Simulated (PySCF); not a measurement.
Bonds: B1-C2, B1-C6, B1-O10, O10-C11, C11-C12. C2 carries H3, H4, H5; C6 carries H7, H8, H9; C11 carries H13, H14; C12 carries H15, H16, H17.

Theoretical values (PySCF): geometry from PBE0-D3(BJ)/def2-SVP, σ from GIAO-PBE0/pcSseg-1. No relativistic terms, averaged over atoms made equivalent by symmetry, fast rotation or ring inversion, one computed conformer, no solvent model.

Shifts are taken against calculated references (same method and geometry level): ¹³C, ¹H vs TMS; ¹¹B against BF3·OEt2; ¹⁷O against H2O.

```json
{"atoms": "B1", "nucleus": "¹¹B", "count": "1", "Hirshfeld charge": "0.22", "δ (ppm)": "53.1"}
{"atoms": "C11", "nucleus": "¹³C", "count": "1", "Hirshfeld charge": "0.02", "δ (ppm)": "62.7"}
{"atoms": "C2/C6", "nucleus": "¹³C", "count": "2", "Hirshfeld charge": "-0.20", "δ (ppm)": "5.5"}
{"atoms": "H15/H16/H17", "nucleus": "¹H", "count": "3", "Hirshfeld charge": "0.04", "δ (ppm)": "1.16"}
{"atoms": "O10", "nucleus": "¹⁷O", "count": "1", "Hirshfeld charge": "-0.16", "δ (ppm)": "?"}
{"atoms": "H13/H14", "nucleus": "¹H", "count": "2", "Hirshfeld charge": "0.04", "δ (ppm)": "3.88"}
{"atoms": "H3/H4/H5/H7/H8/H9", "nucleus": "¹H", "count": "6", "Hirshfeld charge": "0.04", "δ (ppm)": "?"}
{"atoms": "C12", "nucleus": "¹³C", "count": "1", "Hirshfeld charge": "-0.12", "δ (ppm)": "19.5"}
```

Complete the table.

## Answers


- H3/H4/H5/H7/H8/H9: 0.38 ppm, hydrogen on a carbon bonded to B
- O10: 208.2 ppm, oxygen bonded to C, B

A carbon bonded to boron is broadened by the quadrupolar boron nucleus and is often missing from a measured spectrum. Shifts are as computed. Against solution values, carbons near 30 ppm lie about +2 ppm off and those near 130 ppm about +5 ppm. Of 1211 compounds with measured shifts, 218 miss one by over three times the rms of a fit or turn the order of signals round; such compounds aren't used in these exercises. Experimental scales use liquid or dissolved standards, which lie at an offset from isolated H2O (liquid H2O: subtract about 36 ppm).

Run time: the PBE0/pcSseg-1 NMR shielding run behind this (17 atoms in its input) took 22 s of wall time on one thread of Arm Neoverse V1, with a peak memory of 0.89 GiB. The host was shared with other jobs.
